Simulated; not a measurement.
One start relaxed at several levels (unnamed code in def2-TZVP with def2 ECPs; the program runs unrestricted): [Sn(OH)3]+, multiplicity 3.

```xyz
7

Sn     0.1119    -0.1268     0.1495
O      1.7249    -0.5064    -0.6450
H      2.0646    -0.1089    -1.4334
O     -0.3295    -0.9648     1.7133
H     -1.2103    -0.7604     2.0800
O     -1.2347     0.9640    -0.5014
H     -1.1268     1.5033    -1.3630
```
Charge +1, spin multiplicity 3.

Bonds are judged by distance (1.2 times the sum of covalent radii, 1.32 for bridging hydrogen, 1.5 where pieces are held stiffly; atoms across a flat four-ring of two O, N, S or halogen bridges, and doubly bridged s-block atoms, are not joined).

The multiplicity alone is fixed; the levels may sit in different spatial states.

| level | first stationary point | lowering from it (kcal/mol) | final structure | point group | O–Sn bonds (Å) | O–H bonds (Å) | lowest mode (cm⁻¹) | rough cost (core-s, shared machine) |
|---|---|---|---|---|---|---|---|---|
| PBE | minimum | 0.0 | same bonds, pyramidal, angles summing to 274° | C1 | 1.967 to 2.094 | 0.979 to 0.987 | 84 | 400 |
| r2SCAN | minimum | 0.0 | same bonds, pyramidal, angles summing to 273° | Cs | 1.933 to 2.050 | 0.970 to 0.976 | 85 | 600 |
| B3LYP (VWN5) | minimum | 0.0 | same bonds, pyramidal, angles summing to 275° | Cs | 1.951 to 2.065 | 0.971 to 0.976 | 79 | 500 |
| PBE0 | minimum | 0.0 | same bonds, pyramidal, angles summing to 276° | Cs | 1.926 to 2.041 | 0.967 to 0.972 | 86 | 500 |

Spin–orbit coupling is left out, which matters for heavy atoms.
PBE: At this level the state lies 39.9 kcal/mol above the end found at multiplicity 1.
PBE: At the end point <S²> = 2.01.
r2SCAN: At this level the state lies 41.8 kcal/mol above the end found at multiplicity 1.
r2SCAN, B3LYP (VWN5), PBE0: At the end point <S²> = 2.02.
B3LYP (VWN5): At this level the state lies 44.4 kcal/mol above the end found at multiplicity 1.
PBE0: At this level the state lies 48.5 kcal/mol above the end found at multiplicity 1.
